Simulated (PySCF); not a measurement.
Isomers of C7H15FSi.

All values: PBE0/pcSseg-1 (PySCF) at GFN2-xTB geometries, gas phase, one conformer each.

(1) Rank by LUMO energy, highest first.
A. `[CH3:1][CH2:2][C@@:3]([CH3:4])([SiH3:5])[C@@H:6]1[CH2:7][C@H:8]1[F:9]` with C1–C2–C3–C4 65°, C2–C3–C6–C7 170°
B. `[CH3:1][CH2:2][C@@H:3]1[CH2:4][CH2:5][SiH2:6][CH2:7][C@@H:8]1[F:9]` with C1–C2–C3–C4 -162°, C2–C3–C4–C5 169°, C3–C4–C5–Si6 58°, C4–C5–Si6–C7 -45°, C5–Si6–C7–C8 45°
C. `[CH3:1][CH2:2]/[C:3](=[CH:4]/[CH2:5][SiH3:6])[CH2:7][CH2:8][F:9]` with C1–C2–C3–C4 97°, C3–C4–C5–Si6 -110°, C2–C3–C7–C8 -94°, C3–C7–C8–F9 179°
D. `[CH3:1][C@H:2]([CH2:3][CH2:4][F:5])[CH:6]1[CH2:7][SiH2:8][CH2:9]1` with C1–C2–C3–C4 75°, C2–C3–C4–F5 -74°, C1–C2–C6–C7 -60°, C2–C6–C7–Si8 -137°, C6–C7–Si8–C9 11°, C7–Si8–C9–C6 -11°, C2–C6–C9–Si8 137°
E. `[CH3:1][CH2:2][C@@H:3]1[CH2:4][CH2:5][SiH2:6][C@H:7]([F:8])[CH2:9]1` with C1–C2–C3–C4 -165°, C2–C3–C4–C5 168°, C3–C4–C5–Si6 58°, C4–C5–Si6–C7 -44°, C5–Si6–C7–F8 166°

(2) Rank by HOMO–LUMO gap, lowest first.
A. `[CH3:1][CH2:2][C@@H:3]1[CH2:4][CH2:5][SiH2:6][C@H:7]([F:8])[CH2:9]1` with C1–C2–C3–C4 -165°, C2–C3–C4–C5 168°, C3–C4–C5–Si6 58°, C4–C5–Si6–C7 -44°, C5–Si6–C7–F8 166°
B. `[CH2:1]=[CH:2][CH2:3][CH2:4][Si:5]([CH3:6])([CH3:7])[CH2:8][F:9]` with C1–C2–C3–C4 -113°, C2–C3–C4–Si5 -179°, C3–C4–Si5–C6 69°, C4–Si5–C8–F9 -176°
C. `[CH3:1][C@H:2]([CH2:3][CH2:4][F:5])[CH:6]1[CH2:7][SiH2:8][CH2:9]1` with C1–C2–C3–C4 75°, C2–C3–C4–F5 -74°, C1–C2–C6–C7 -60°, C2–C6–C7–Si8 -137°, C6–C7–Si8–C9 11°, C7–Si8–C9–C6 -11°, C2–C6–C9–Si8 137°
D. `[CH3:1][CH2:2][C@@H:3]1[CH2:4][CH2:5][SiH2:6][C@@H:7]([F:8])[CH2:9]1` with C1–C2–C3–C4 -168°, C2–C3–C4–C5 166°, C3–C4–C5–Si6 59°, C4–C5–Si6–C7 -43°, C5–Si6–C7–F8 -79°
E. `[CH3:1][CH2:2][C@@:3]([CH3:4])([SiH3:5])[C@@H:6]1[CH2:7][C@H:8]1[F:9]` with C1–C2–C3–C4 65°, C2–C3–C6–C7 170°
F. `[CH3:1][CH2:2][C@@H:3]1[CH2:4][CH2:5][SiH2:6][CH2:7][C@@H:8]1[F:9]` with C1–C2–C3–C4 -162°, C2–C3–C4–C5 169°, C3–C4–C5–Si6 58°, C4–C5–Si6–C7 -45°, C5–Si6–C7–C8 45°

(3) Rank by the lowest Hirshfeld charge on any atom, highest value first.
A. `[CH3:1][CH2:2][C@@:3]([CH3:4])([SiH3:5])[C@@H:6]1[CH2:7][C@@H:8]1[F:9]` with C1–C2–C3–C4 65°, C2–C3–C6–C7 -66°
B. `[CH3:1][CH2:2]/[C:3](=[CH:4]/[CH2:5][SiH3:6])[CH2:7][CH2:8][F:9]` with C1–C2–C3–C4 97°, C3–C4–C5–Si6 -110°, C2–C3–C7–C8 -94°, C3–C7–C8–F9 179°
C. `[CH2:1]=[CH:2][CH2:3][Si:4]([F:5])([CH2:6][CH3:7])[CH2:8][CH3:9]` with C1–C2–C3–Si4 -111°, C2–C3–Si4–F5 178°, C3–Si4–C6–C7 -73°, C3–Si4–C8–C9 -55°
D. `[CH3:1][C@H:2]([CH2:3][CH2:4][F:5])[CH:6]1[CH2:7][SiH2:8][CH2:9]1` with C1–C2–C3–C4 75°, C2–C3–C4–F5 -74°, C1–C2–C6–C7 -60°, C2–C6–C7–Si8 -137°, C6–C7–Si8–C9 11°, C7–Si8–C9–C6 -11°, C2–C6–C9–Si8 137°

## Answers

(1) B (1.00 eV), E (0.88 eV), A (0.75 eV), D (0.44 eV), C (0.20 eV).

(2) B (7.78 eV), E (8.15 eV), C (8.30 eV), A (8.61 eV), D (8.73 eV), F (8.90 eV).

(3) A (-0.120 e), B (-0.154 e), D (-0.167 e), C (-0.217 e).

All values together:

| SMILES | μ (D) | HOMO (eV) | LUMO (eV) | lowest IAO charge (e) | highest IAO charge (e) | lowest Hirshfeld charge (e) | highest Hirshfeld charge (e) |
| --- | --- | --- | --- | --- | --- | --- | --- |
| CC[C@@H]1CC[SiH2][C@H](F)C1 | 2.47 | -7.73 | 0.88 | -0.542 (C) | +0.739 (Si) | -0.159 (C) | +0.333 (Si) |
| CC/C(=C/C[SiH3])CCF | 1.90 | -6.79 | 0.20 | -0.534 (C) | +0.612 (Si) | -0.154 (C) | +0.318 (Si) |
| C[C@H](CCF)C1C[SiH2]C1 | 1.61 | -7.87 | 0.44 | -0.546 (C) | +0.735 (Si) | -0.167 (C) | +0.346 (Si) |
| CC[C@@](C)([SiH3])[C@@H]1C[C@@H]1F | 2.23 | -7.74 | 1.08 | -0.417 (C) | +0.581 (Si) | -0.120 (C) | +0.281 (Si) |
| CC[C@@H]1CC[SiH2]C[C@H]1F | 1.97 | -7.86 | 1.08 | -0.560 (C) | +0.749 (Si) | -0.172 (C) | +0.336 (Si) |
| C=CCC[Si](C)(C)CF | 1.59 | -7.39 | 0.39 | -0.721 (C) | +1.056 (Si) | -0.215 (C) | +0.406 (Si) |
| CC[C@@](C)([SiH3])[C@@H]1C[C@H]1F | 1.48 | -7.40 | 0.75 | -0.418 (C) | +0.582 (Si) | -0.119 (C) | +0.303 (Si) |
| CC[C@@H]1CC[SiH2]C[C@@H]1F | 1.77 | -7.90 | 1.00 | -0.558 (C) | +0.751 (Si) | -0.172 (C) | +0.336 (Si) |
| CC[C@@H]1CC[SiH2][C@@H](F)C1 | 1.69 | -7.69 | 1.04 | -0.538 (C) | +0.737 (Si) | -0.159 (C) | +0.332 (Si) |
| CC[C@@](C)([SiH3])[C@H]1C[C@@H]1F | 2.07 | -7.49 | 0.77 | -0.417 (C) | +0.583 (Si) | -0.119 (C/F) | +0.304 (Si) |
| C=CC[Si](F)(CC)CC | 1.66 | -7.14 | 0.17 | -0.562 (C) | +1.330 (Si) | -0.217 (F) | +0.469 (Si) |
| CC1(C)C[C@@H]([SiH3])[C@]1(C)F | 1.51 | -7.85 | 0.87 | -0.437 (C) | +0.581 (Si) | -0.129 (C) | +0.306 (Si) |

Conformers: `[CH3:1][CH2:2][C@@H:3]1[CH2:4][CH2:5][SiH2:6][C@H:7]([F:8])[CH2:9]1` with C1–C2–C3–C4 -165°, C2–C3–C4–C5 168°, C3–C4–C5–Si6 58°, C4–C5–Si6–C7 -44°, C5–Si6–C7–F8 166°; `[CH3:1][CH2:2]/[C:3](=[CH:4]/[CH2:5][SiH3:6])[CH2:7][CH2:8][F:9]` with C1–C2–C3–C4 97°, C3–C4–C5–Si6 -110°, C2–C3–C7–C8 -94°, C3–C7–C8–F9 179°; `[CH3:1][C@H:2]([CH2:3][CH2:4][F:5])[CH:6]1[CH2:7][SiH2:8][CH2:9]1` with C1–C2–C3–C4 75°, C2–C3–C4–F5 -74°, C1–C2–C6–C7 -60°, C2–C6–C7–Si8 -137°, C6–C7–Si8–C9 11°, C7–Si8–C9–C6 -11°, C2–C6–C9–Si8 137°; `[CH3:1][CH2:2][C@@:3]([CH3:4])([SiH3:5])[C@@H:6]1[CH2:7][C@@H:8]1[F:9]` with C1–C2–C3–C4 65°, C2–C3–C6–C7 -66°; `[CH3:1][CH2:2][C@@H:3]1[CH2:4][CH2:5][SiH2:6][CH2:7][C@H:8]1[F:9]` with C1–C2–C3–C4 -170°, C2–C3–C4–C5 -61°, C3–C4–C5–Si6 -57°, C4–C5–Si6–C7 43°, C5–Si6–C7–C8 -42°; `[CH2:1]=[CH:2][CH2:3][CH2:4][Si:5]([CH3:6])([CH3:7])[CH2:8][F:9]` with C1–C2–C3–C4 -113°, C2–C3–C4–Si5 -179°, C3–C4–Si5–C6 69°, C4–Si5–C8–F9 -176°; `[CH3:1][CH2:2][C@@:3]([CH3:4])([SiH3:5])[C@@H:6]1[CH2:7][C@H:8]1[F:9]` with C1–C2–C3–C4 65°, C2–C3–C6–C7 170°; `[CH3:1][CH2:2][C@@H:3]1[CH2:4][CH2:5][SiH2:6][CH2:7][C@@H:8]1[F:9]` with C1–C2–C3–C4 -162°, C2–C3–C4–C5 169°, C3–C4–C5–Si6 58°, C4–C5–Si6–C7 -45°, C5–Si6–C7–C8 45°; `[CH3:1][CH2:2][C@@H:3]1[CH2:4][CH2:5][SiH2:6][C@@H:7]([F:8])[CH2:9]1` with C1–C2–C3–C4 -168°, C2–C3–C4–C5 166°, C3–C4–C5–Si6 59°, C4–C5–Si6–C7 -43°, C5–Si6–C7–F8 -79°; `[CH3:1][CH2:2][C@@:3]([CH3:4])([SiH3:5])[C@H:6]1[CH2:7][C@@H:8]1[F:9]` with C1–C2–C3–C4 63°, C2–C3–C6–C7 97°; `[CH2:1]=[CH:2][CH2:3][Si:4]([F:5])([CH2:6][CH3:7])[CH2:8][CH3:9]` with C1–C2–C3–Si4 -111°, C2–C3–Si4–F5 178°, C3–Si4–C6–C7 -73°, C3–Si4–C8–C9 -55°; `[CH3:1][C:2]1([CH3:3])[CH2:4][C@@H:5]([SiH3:6])[C@:7]1([CH3:8])[F:9]` with C1–C2–C4–C5 -99°, C2–C4–C5–Si6 -139°, C4–C5–C7–C8 -107°, C1–C2–C7–C5 100°.

Timing: 12 timed runs behind this (PBE0/pcSseg-1 NMR shielding; inputs of 24 atoms) took 48 s to 2.5 min of wall time each (median 1.7 min), on one thread of various Arm Neoverse and Intel Xeon processors. The hosts were shared, so the times are rough.
